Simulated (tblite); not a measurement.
Compound: C₆H₈OSSi.
Structure used (GFN2-xTB), in Å, numbered top down from 1:
```xyz
17
C6H8OSSi angstrom
C      2.6392   -1.4247   -0.8400
C      1.8664   -0.7045   -0.2777
C      0.9043    0.1390    0.4038
C      0.7434   -0.3347    1.8523
S     -0.6099    0.5745    2.6738
Si    -1.8643    0.4303    0.9346
O     -2.7894    1.7424    0.7237
C     -0.4460    0.1603   -0.2845
C     -0.5887    0.0049   -1.5920
H      3.3274   -2.0435   -1.3337
H      1.2899    1.1685    0.4223
H      0.5028   -1.3979    1.8840
H      1.6472   -0.1570    2.4325
H     -2.8312   -0.6490    1.0081
H     -2.4886    2.6243    0.9322
H     -1.5619    0.0379   -2.0516
H      0.2524   -0.1588   -2.2484
```

Calculated harmonic vibrations of the isolated species, GFN2-xTB (tblite), most abundant isotopes, no scaling. Errors from tens to a few hundred cm⁻¹ against measured bands are possible. Modes of hydrogen on silicon can be 10 to 20 % off. One conformer, not necessarily the lowest.

Harmonic wavenumbers (cm⁻¹): 34.1, 111.1, 118.0, 146.8, 174.0, 211.9, 235.3, 300.8, 309.0, 355.0, 402.8, 428.8, 504.5, 522.2, 583.0, 637.3, 654.5, 660.8, 690.1, 733.1, 752.6, 794.5, 846.3, 916.4, 927.0, 942.4, 1025.2, 1066.0, 1109.1, 1166.2, 1205.3, 1246.9, 1276.9, 1409.6, 1460.5, 1684.2, 2287.8, 2356.7, 2877.9, 2977.7, 3011.8, 3079.4, 3117.7, 3396.8, 3643.0.

A = 1995, B = 917.7, C = 663.1 MHz; mass 156.007 u (most abundant isotopes); point group C1, symmetry number 1.

Zero-point energy?

½Σν̃ = 26196 cm⁻¹ = 74.90 kcal/mol.

Give the ideal-gas entropy at 298.15 K and 1 bar in the rigid-rotor, harmonic-oscillator model (classical rotation).

Translation 41.07, rotation 29.96, vibration 31.51: S = 102.5 cal/(mol K).

And Cp and H(298.15 K) − H(0)?

Cp = 42.15 cal/(mol K), of which vibrations give 34.21 (their classical limit is 45 R = 89.4); H(298.15 K) − H(0) = 7.47 kcal/mol without the zero-point energy, 5.10 from vibrations.

How do the functions run with temperature in this model?

```json
{"T (K)": "50", "S (cal/(mol K))": "59.9", "Cp (cal/(mol K))": "12.7", "H − H(0) (kcal/mol)": "0.49", "G − H(0) (kcal/mol)": "-2.50", "ln q(vib)": "0.57"}
{"T (K)": "100", "S (cal/(mol K))": "70.8", "Cp (cal/(mol K))": "19.4", "H − H(0) (kcal/mol)": "1.30", "G − H(0) (kcal/mol)": "-5.78", "ln q(vib)": "1.71"}
{"T (K)": "373.15", "S (cal/(mol K))": "112.8", "Cp (cal/(mol K))": "49.0", "H − H(0) (kcal/mol)": "10.89", "G − H(0) (kcal/mol)": "-31.18", "ln q(vib)": "9.41"}
{"T (K)": "500", "S (cal/(mol K))": "128.4", "Cp (cal/(mol K))": "58.1", "H − H(0) (kcal/mol)": "17.72", "G − H(0) (kcal/mol)": "-46.50", "ln q(vib)": "12.99"}
{"T (K)": "750", "S (cal/(mol K))": "154.4", "Cp (cal/(mol K))": "69.6", "H − H(0) (kcal/mol)": "33.80", "G − H(0) (kcal/mol)": "-81.98", "ln q(vib)": "19.57"}
{"T (K)": "1000", "S (cal/(mol K))": "175.5", "Cp (cal/(mol K))": "76.9", "H − H(0) (kcal/mol)": "52.17", "G − H(0) (kcal/mol)": "-123.29", "ln q(vib)": "25.46"}
```

q(vib) and H(0) count from the zero-point level.

What must be added to the electronic energy to get the Gibbs energy at 298.15 K and 1 bar?

ZPE + [H(298.15 K) − H(0)] − T·S = 74.90 + 7.47 − 30.57 = 51.80 kcal/mol.

Which modes carry the vibrational entropy at 298.15 K?

34.1 cm⁻¹: 5.58; 111.1 cm⁻¹: 3.25; 118.0 cm⁻¹: 3.13; 146.8 cm⁻¹: 2.71; 174.0 cm⁻¹: 2.39; 211.9 cm⁻¹: 2.03 cal/(mol K); the other 39 give 12.42 together.

Blend soft modes into free rotors: weight 1/[1 + (100 cm⁻¹/ν̃)⁴] for the oscillator and the rest for a rotor with moment μB/(μ + B), μ = h/(8π²ν), B = 10⁻⁴⁴ kg m². What vibrational entropy results?

29.51 cal/(mol K) in place of 31.51, which changes −T·S at 298.15 K by +0.60 kcal/mol.

Hindered rotation and anharmonicity are outside this model. Other conformers, if any are populated, would add a mixing term that is left out. The structure is chiral; the term R ln 2 for an equal mix with its mirror image is left out.

The run took 1.4 s of wall time on Arm Neoverse N1, one thread, on a shared host. This covers the Hessian and the dipole derivatives.
